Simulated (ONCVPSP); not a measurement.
## polonium: variants of one ONCV potential

Base potential:

* Element: polonium
* Generator: ONCVPSP 4.0.1
* Type: optimised norm-conserving Vanderbilt (ONCV)
* Functional: PBEsol
* Relativity: scalar-relativistic
* Frozen core: [Kr] 4d10 4f14 5s2
* Valence charge: 22
* Reference configuration: 5p6 5d10 6s2 6p2 (charge +2)
* Partial waves: 6s: rc 1.90 bohr, ncon 3, nbas 6, qcut 2.8 1/bohr, 1 projector; 5p+6p: rc 1.25 bohr, ncon 4, nbas 8, qcut 12.8 1/bohr, 2 projectors; 5d: rc 1.25 bohr, ncon 4, nbas 7, qcut 6.6 1/bohr, 2 projectors, debl 0.5 Ha
* Local potential: polynomial inside 1.05 bohr (lpopt 5, dvloc0 1 Ha)
* Core correction: Teter function, fcfact 5, rcfact 1.7

In the d channel the program set the typed energies aside and used -1.892, 0.250 Ha.

Cutoffs, loose and tight: the cutoffs (Ha) at which the residual kinetic energy of the hardest occupied pseudo-wave falls to 1 and 0.1 mHa per electron. They do not see the model core or the augmentation charge, which bear on the density cutoff. Test errors are all-electron minus pseudo excitation energies from the reference, over the configurations 5p6 5d10 6s2 6p4; 5p6 5d10 6s2 6p3; 5p6 5d10 6s2 6p1; 5p6 5d9 6s2 6p5. A dash means not determined; rows that change the core or the reference have their own tests.

A true bound ghost makes a file unfit for plane-wave use even where its test errors are small: the radial tests pick states by their node count and pass the ghost by.

| change | outcome | cutoff, loose | cutoff, tight | bound ghosts | GHOST(+) flags above zero | largest test error (meV) |
| --- | --- | --- | --- | --- | --- | --- |
| base | generated, projector energies reset by the program | 53 Ha | 89 Ha | s | s | +15 |
| local potential polynomial inside 1.05 bohr (lpopt 5, dvloc0 -1.5 Ha) | generated, projector energies reset by the program | 53 Ha | 89 Ha | s | none | +17 |
| d: nproj 0; local potential the d channel | generated | 53 Ha | 89 Ha | s | none | -30 |
| core correction Teter function, fcfact 5.7, rcfact 1.7 | generated, projector energies reset by the program | 53 Ha | 89 Ha | s | s | -15 |

Problem. What comes out with this change to the base: s: rc 2.82?

Solution. outcome: generated, projector energies reset by the program; cutoff, loose: 53 Ha; cutoff, tight: 89 Ha; bound ghosts: s; GHOST(+) flags above zero: none; largest test error (meV): +44.

Problem. What comes out with this change to the base: reference 5p6 5d10 6s2 6p4?

Solution. outcome: generated, projector energies reset by the program; cutoff, loose: 53 Ha; cutoff, tight: 88 Ha; bound ghosts: s; GHOST(+) flags above zero: s; largest test error (meV): -79.

Problem. What comes out with this change to the base: functional PBE?

Solution. outcome: generated, projector energies reset by the program; cutoff, loose: 53 Ha; cutoff, tight: 88 Ha; bound ghosts: s; GHOST(+) flags above zero: s; largest test error (meV): -19.

Cost: 7 timed runs behind this took 4.4 to 6.2 s of wall time each (median 5.6 s), on one thread (processor not recorded).
